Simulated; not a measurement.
Species: Cm I. Configuration: [Rn] 5f5.5 6d1 7s2 7p1.5 (fractional occupations, a model configuration). Calculated with a radial shooting solver on a logarithmic mesh with Libxc functionals: scalar-relativistic Kohn-Sham, LDA (Slater exchange, Perdew-Wang correlation), spin-unpolarised, spherical densities, finite nucleus; Fermi nuclear charge, rms radius 5.8153 fm.

Unscreened Slater integrals over Kohn-Sham orbitals (eV).

\begin{tabular}{lr}
integral & value \\ \hline
F0(7p,7p) & 5.0825 \\
F2(7p,7p) & 2.7450 \\
F0(7p,6d) & 6.1678 \\
F2(7p,6d) & 2.2411 \\
G1(7p,6d) & 1.3396 \\
G3(7p,6d) & 0.98970 \\
F0(7p,7s) & 5.8359 \\
G1(7p,7s) & 3.0954 \\
F0(7p,5f) & 6.6143 \\
F2(7p,5f) & 0.98521 \\
G2(7p,5f) & 0.23402 \\
G4(7p,5f) & 0.21092 \\
F0(6d,6d) & 9.8040 \\
F2(6d,6d) & 5.1415 \\
F4(6d,6d) & 3.4075 \\
F0(6d,7s) & 8.1412 \\
G2(6d,7s) & 2.9711 \\
F0(6d,5f) & 12.231 \\
F2(6d,5f) & 3.9286 \\
F4(6d,5f) & 2.0622 \\
G1(6d,5f) & 2.0406 \\
G3(6d,5f) & 1.5846 \\
G5(6d,5f) & 1.2104 \\
F0(7s,7s) & 7.2848 \\
F0(7s,5f) & 9.2319 \\
G3(7s,5f) & 0.51267 \\
F0(5f,5f) & 21.541 \\
F2(5f,5f) & 10.766 \\
F4(5f,5f) & 7.0473 \\
F6(5f,5f) & 5.1797 \\
\end{tabular}

Derived for the open shells (J is the average intra-shell exchange parameter used in DFT+U). 5f: F4/F2 = 0.655, F6/F2 = 0.481, J = (286 F2 + 195 F4 + 250 F6)/6435 = 0.8933 eV. 6d: Racah B = F2/49 - 5 F4/441 = 0.06629 eV, C = 35 F4/441 = 0.2704 eV, C/B = 4.08, F4/F2 = 0.663, J = (F2 + F4)/14 = 0.6106 eV. 7p: J = F2/5 = 0.5490 eV.

Cost: the calculation behind this took 0.2 s on one thread (processor not recorded).
